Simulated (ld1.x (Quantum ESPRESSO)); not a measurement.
## Transferability test, RRKJ potential for fermium (Fm)

ld1.x (Quantum ESPRESSO) 7.5 input, shortened:

```
&input
   title='Fm', zed=100., rel=1, dft='REVPBE', iswitch=3,
   config='[Rn] 5f11 6d1 7s0 7p0'
 /
 &inputp
   pseudotype=2, tm=.false., lloc=1,
   nlcc=.false.
 /
3
6S  1  0   2.00   0.00  2.25  2.25  0.0
6D  3  2   1.00   0.00  2.20  2.20  0.0
6P  2  1   6.00   0.00  2.00  2.00  0.0
 &test
   configts(1)='6s2 6p6 6d1 7s0 7p0'
 /
```

Energies are relative to the spin-unpolarised reference configuration 6s2 6p6 6d1 7s0 7p0; without spin polarisation the order of configurations can differ from experiment. Not all tests gave a result: 1 of 7 tests not solved or not reliable. Left out of the table: 6s2 6p6 6d1 7s0 7p1 (solver errors, printed error -2.1 eV).

```tsv
valence configuration	charge	ΔE all-electron (eV)	error AE − PS (meV)
6s2 6p6 6d1 7s2 7p0	0	-20.948	+2784
6s2 6p6 6d0 7s0 7p0	+3	18.845	-27
6s2 6p6 6d1.5 7s1.5 7p0	0	-19.309	+2088
6s2 6p6 6d2 7s0 7p0	+1	-10.489	+5.8
6s1 6p6 6d1 7s2 7p0	+1	48.930	+4238
```

Task: What are ΔE and the potential's error for 6s2 6p6 6d1 7s1 7p0?

Result: ΔE = -13.435 eV all-electron; the error (AE − PS) is +1731 meV.

Levels in the configuration 6s2 6p6 6d2 7s0 7p0:

| level | all-electron (eV) | pseudo (eV) |
| --- | --- | --- |
| 6s | -69.799 | -69.611 |
| 6p | -33.769 | -33.643 |
| 6d | -6.813 | -6.828 |

These tests converged, but a pseudo level misses the all-electron one widely, so the file describes the atom poorly there or has found another state: 6s2 6p6 6d0 7s0 7p0: empty 7p by 12.1 eV; 6s2 6p6 6d1.5 7s1.5 7p0: 7s by 1.0 eV.

Run time: the calculation behind this took 2.6 s (wall time) on one thread (processor not recorded).
